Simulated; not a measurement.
The multiplicity was assumed; other spin states weren't computed. def2 core potentials replace the inner electrons of In. The geometry has D3h symmetry (within 0.05 Å) and had no frequency check at the DFT level, so a distortion to lower symmetry isn't ruled out.

Species: In3P3 cluster started as a six-membered ring (charge 0, multiplicity 1), formula In$_{3}$P$_{3}$.

Q: How many basis functions does frozen-core CCSD(T)/def2-TZVPP // PBE0-D3(BJ)/def2-SVP use, how many core orbitals are frozen, and how many electrons are correlated?

A: 276 basis functions and 27 frozen orbitals, which leaves 54 correlated electrons (filled d shells below the valence shell are correlated). Core time is of the order of minutes.
